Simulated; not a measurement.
`C[C](=N)[AlH2]` + `BCBO` → `OB[CH2][AlH2]` + `BC(C)=N`  (redistribution)

Isolated molecules relaxed with PBE0-D4/def2-TZVP; ΔE leaves out vibrations. CCSD(T)/CBS adds triple-zeta CCSD(T) − MP2 to the extrapolated MP2 energy (def2 sets, frozen cores). Functionals use def2-TZVPP. Each species was taken in one conformer, which may not be the lowest.

`C[C](=N)[AlH2]`:

Cartesian coordinates in Å:
```
C 1.138 0.787 -0.559
C 0.063 0.231 0.324
N -0.064 0.731 1.494
Al -1.176 -1.228 -0.205
H 1.836 -0.002 -0.859
H 1.687 1.580 -0.046
H 0.709 1.183 -1.485
H -0.823 0.283 2.014
H -2.212 -1.610 0.937
H -1.158 -1.956 -1.616
```

`BCBO`:

Cartesian coordinates in Å:
```
B 1.114 -0.434 0.896
C 0.543 0.218 -0.382
B -0.990 0.494 -0.127
O -1.973 -0.209 -0.735
H 1.375 -1.602 0.933
H 1.257 0.214 1.892
H 0.705 -0.365 -1.293
H 0.969 1.226 -0.485
H -1.354 1.345 0.633
H -1.647 -0.889 -1.332
```

`OB[CH2][AlH2]`:

```xyz
10

O     1.882    0.630   -0.487
B     0.928    0.485    0.480
C    -0.005   -0.736    0.437
Al   -1.589   -0.304   -0.634
H     2.396    1.434   -0.387
H     0.809    1.354    1.309
H    -0.395   -0.975    1.433
H     0.454   -1.616   -0.024
H    -1.837   -1.035   -2.020
H    -2.641    0.764   -0.108
```

`BC(C)=N`:

Cartesian coordinates in Å:
```
B -1.391 -0.313 0.187
C 0.070 -0.085 -0.280
C 1.198 0.358 0.587
N 0.231 -0.120 -1.551
H -1.964 -1.314 -0.129
H -1.981 0.562 0.751
H 1.445 -0.421 1.315
H 2.079 0.579 -0.016
H 0.911 1.244 1.161
H -0.598 -0.491 -2.026
```

```json
{"species": "`C[C](=N)[AlH2]`", "PBE0 energy (Eh)": "-376.73891"}
{"species": "`BCBO`", "PBE0 energy (Eh)": "-166.52694"}
{"species": "`OB[CH2][AlH2]`", "PBE0 energy (Eh)": "-384.03951"}
{"species": "`BC(C)=N`", "PBE0 energy (Eh)": "-159.23383"}
```

(1) Work out ΔE.

(2) What do rigid-rotor, harmonic-oscillator terms from PBE0-D4/def2-TZVP frequencies (298.15 K, 1 bar) make of the CCSD(T)/CBS value? (An estimate is asked.)

Largest T1 diagnostic among the species: 0.015.

Answers

(1) ΔE = (-384.03951) + (-159.23383) − (-376.73891) − (-166.52694) = -0.00749 Eh = -4.7 kcal/mol. CCSD(T)/CBS gives -4.1 kcal/mol.

(2) Computed: ΔZPE = -0.4 kcal/mol, ΔH = -4.5 kcal/mol, ΔS = 6 J/(mol·K), ΔG = -4.9 kcal/mol.

Leaving LDA and LC-ωPBE aside and taking each functional with its dispersion term where it has one, the values, not all of them listed here, spread over 1.8 kcal/mol, from r2SCAN-D4 to ωB97M-V.

Wall times of runs on species here (10 atoms): LC-wPBE/def2-TZVPP single point (4 runs), 2.3 to 3.6 s each; PBE0-D4/def2-TZVPP single point (4 runs), 2.3 to 3.6 s each; B97M-V/def2-TZVPP single point (4 runs), 8.5 to 13 s each; wB97M-V/def2-TZVPP single point (4 runs), 9.5 to 15 s each; CCSD(T)/def2-TZVPP single point (4 runs), 57 s to 1.7 min each; PBE0-D4/def2-TZVP vibrational analysis (4 runs), 99 s to 2.7 min each. They ran on 2 threads of Arm Neoverse V1 or Arm Neoverse V2. The hosts were shared, and the program was a development build.
